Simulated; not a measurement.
Results of the Gaussian-basis code of the program.

A structure relaxed at PBE0-D4/def2-TZVP, charge 0, multiplicity 1:

Cartesian coordinates in Å:
```
C -1.3012 -0.1817 0.6711
N 0.0426 -0.0371 0.1234
Si 0.1433 0.4574 -1.5273
Ga 1.5125 -0.3757 1.1710
H -1.8832 -0.9332 0.1234
H -1.8599 0.7614 0.6276
H -1.2673 -0.4937 1.7181
H 1.5760 0.5540 -1.9039
H -0.5189 1.7783 -1.7362
H -0.5449 -0.5153 -2.4257
H 1.1822 -0.8109 2.6363
H 2.9187 -0.2034 0.5223
```

Q: Give its formula and SMILES.

A: CH8GaNSi, `C[N]([SiH3])[GaH2]`.

Q: Point group (tolerance 0.08 Å, 0.16 Å for H)?

A: Cs.

Q: Summarise the bond lengths by kind.

A: 1 × C–N 1.458 Å; 3 × C–H 1.093 to 1.097 Å; 1 × N–Si 1.726 Å; 1 × Ga–N 1.836 Å; 3 × H–Si 1.485 to 1.492 Å; 2 × Ga–H 1.558 to 1.564 Å.

Wall-clock times of runs on this molecule (12 atoms): PBE0-D4/def2-TZVP relaxation, 30 s; PBE0-D4/def2-TZVP vibrational analysis, 2.7 min. They ran on 4 threads of Arm Neoverse V2. The hosts were shared, and the program was a development build.
